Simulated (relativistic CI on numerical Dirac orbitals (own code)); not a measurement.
**Energy levels of Hs IX**

Method of calculation: Dirac-Coulomb-Breit CI, KLI orbitals optimised for each configuration, model QED (radiative potential, 1s self-energy scaled to tabulated hydrogen-like ionisation energies), unscaled Slater integrals (own radial code, finite nucleus).

Configuration list (outside the closed core [Xe] 4f14 5d10): 5f14 6s2 6p6, 5f14 6s2 6p5 6d, 5f13 6s2 6p6 6d, 5f14 6s2 6p5 6f, 5f13 6s2 6p6 7s, 5f14 6s2 6p5 7s, 5f13 6s2 6p6 5g, 5f14 6s 6p6 6d, 5f14 6s2 6p5 6g, 5f13 6s2 6p6 7p, 5f14 6s2 6p5 7p. Double excitations out of closed p, d and f shells are left out; levels of such configurations are missing from the list, as are those of other unlisted configurations, and high levels can miss mixing partners.

```
No.    Configuration  Term  J   E (eV)    %  Lifetime (s)
  1     5f14 6s2 6p6    1S  0   0.0000  100              
  2  5f14 6s2 6p5 6d   3P°  0  38.9826   99              
  3  5f14 6s2 6p5 6d   3P°  1  40.1785   77      5.04e-08
  4  5f14 6s2 6p5 6d   3F°  3  41.4707   57      4.71e-01
  5  5f14 6s2 6p5 6d   3D°  2  41.7667   55      3.05e-02
  6  5f14 6s2 6p5 6d   3F°  4  43.3860   97      2.34e-02
  7  5f14 6s2 6p5 6d   1D°  2  44.0925   53      2.96e-03
  8  5f14 6s2 6p5 6d   3D°  3  45.8469   63      2.57e-03
  9  5f13 6s2 6p6 6d   3P°  2  46.3040   67              
 10  5f13 6s2 6p6 6d   3H°  5  46.9997   53              
 11  5f13 6s2 6p6 6d   3D°  3  47.8604   42              
 12  5f14 6s2 6p5 6d   1P°  1  48.1738   36      4.45e-11
 13  5f13 6s2 6p6 6d   3G°  4  48.1797   43      5.88e-02
 14  5f13 6s2 6p6 6d   3H°  6  49.9526  100      6.14e-03
 15  5f13 6s2 6p6 6d   3P°  1  50.2995   65      1.58e-10
 16  5f13 6s2 6p6 6d   1D°  2  50.3378   46      3.05e-03
 17  5f13 6s2 6p6 6d   3H°  4  51.0351   51      1.97e-03
 18  5f13 6s2 6p6 6d   3D°  3  51.1946   46      2.89e-03
 19  5f13 6s2 6p6 6d   3G°  5  51.4163   83      4.18e-03
 20  5f13 6s2 6p6 6d   1G°  4  51.5239   43      3.38e-03
 21  5f13 6s2 6p6 6d   3F°  2  51.8524   47      1.23e-03
 22  5f13 6s2 6p6 6d   3G°  3  52.8049   62      1.38e-03
 23  5f13 6s2 6p6 6d   3P°  0  53.3359   99      1.28e-03
 24  5f14 6s2 6p5 7s   3P°  2  53.9844   95      1.48e-04
 25  5f14 6s2 6p5 7s   1P°  1  54.0710   43      6.47e-09
 26  5f13 6s2 6p6 6d   3D°  1  54.4194   64      4.48e-10
 27  5f13 6s2 6p6 6d   3H°  5  54.7116   47      9.88e-04
 28  5f13 6s2 6p6 6d   3D°  2  55.0712   48      7.60e-04
 29  5f13 6s2 6p6 6d   3F°  3  55.6146   46      8.86e-04
 30  5f13 6s2 6p6 6d   3G°  4  55.8413   54      1.07e-03
 31  5f13 6s2 6p6 6d   1P°  1  57.3040   44      3.50e-12
 32  5f13 6s2 6p6 7s   3F°  4  60.7473  100      1.33e-04
 33  5f13 6s2 6p6 7s   1F°  3  60.8973   54      1.40e-04
 34  5f13 6s2 6p6 7s   3F°  2  65.1441  100      1.19e-04
 35  5f13 6s2 6p6 7s   3F°  3  65.2664   54      1.24e-04
 36  5f14 6s2 6p5 7p    3P  1  65.4408   48      5.63e-11
 37  5f14 6s2 6p5 7p    3D  2  65.6818   50      6.19e-11
 38  5f13 6s2 6p6 7p    3D  3  72.2772   57      5.18e-11
 39  5f13 6s2 6p6 7p    3G  4  72.4711   43      5.53e-11
 40  5f14 6s2 6p5 7p    1P  1  74.1966   57      3.44e-11
 41  5f14 6s2 6p5 7p    3D  3  74.2257   94      3.39e-11
 42  5f14 6s2 6p5 7p    3P  2  74.9688   67      3.62e-11
 43  5f14 6s2 6p5 6d   3F°  2  76.0417   72      1.02e-06
 44  5f14 6s2 6p5 7p    1S  0  76.3770   63      4.81e-11
 45  5f13 6s2 6p6 7p    3G  3  76.8148   76      5.53e-11
```

Energies count from the lowest computed level; ° marks odd parity; lifetimes are radiative, by E1, M1, E2, M2, E3 decay to levels of this space only; some are left blank where a channel outside the calculation adds to the decay or the decay crosses a small, uncertain gap.

The mean weight of the leading LS term, summed over parents, in these 45 levels is 64 %, and that of the leading jj configuration (from the same eigenvectors) 90 %, so jj coupling describes them better and the LS labels are nominal.

At this charge configurations can still be misplaced by up to about 7 % of their energy. Levels and lines within the n = 5 or 6 shells can be off by up to 10 % or somewhat more, and those that change n by about 2 %, since core polarisation is missing. Levels that differ in their count of f electrons can be misplaced by several ten thousand cm⁻¹, since the correlation energy of f electrons is missing or only estimated; rates across such gaps can be off by orders of magnitude.

LS names give the leading component of a level, which can be under half, so a name can repeat, a term be missing and a line seem to break the LS rules.

Time and hardware: the calculation behind this took 1.5 s (wall time) on one thread of Arm Neoverse V2. The host was shared, so the time is rough.
